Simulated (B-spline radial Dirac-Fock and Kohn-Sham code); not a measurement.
# Form factor and incoherent scattering function of No⁷⁺

System: nobelium as No⁷⁺ in the configuration [Rn] 5f9.

Level of theory: Dirac-Fock densities; a radial B-spline solver. f₀ is the Fourier transform of the spherical electron density, S the Waller-Hartree incoherent function, and s = sin θ/λ.

| s (Å⁻¹) | f₀ | S |
| --- | --- | --- |
| 0 | 95.000 | 0.000 |
| 0.08 | 93.343 | 1.589 |
| 0.1 | 92.445 | 2.402 |
| 0.13 | 90.789 | 3.821 |
| 0.16 | 88.815 | 5.392 |
| 0.19 | 86.590 | 7.029 |
| 0.24 | 82.504 | 9.761 |
| 0.29 | 78.200 | 12.401 |
| 0.36 | 72.248 | 15.928 |
| 0.45 | 65.284 | 20.184 |
| 0.56 | 58.167 | 24.854 |
| 0.69 | 51.482 | 29.715 |
| 0.85 | 45.037 | 35.120 |
| 1.05 | 38.786 | 41.124 |
| 1.3 | 32.761 | 47.536 |
| 1.61 | 26.873 | 53.683 |
| 1.99 | 21.259 | 59.192 |
| 2.46 | 16.647 | 64.696 |
| 3.04 | 13.597 | 70.415 |
| 3.76 | 11.279 | 75.802 |
| 4.64 | 8.787 | 80.173 |
| 5.74 | 6.482 | 83.774 |
| 7.1 | 5.069 | 86.784 |

f₀ starts at the number of electrons, 95, and has fallen to half at s ≈ 0.79 Å⁻¹. The sum of ⟨r²⟩ over the electrons is 35.98 bohr².

Values without a named source are computed, but for edge energies of neutral atoms, which are taken from tables.
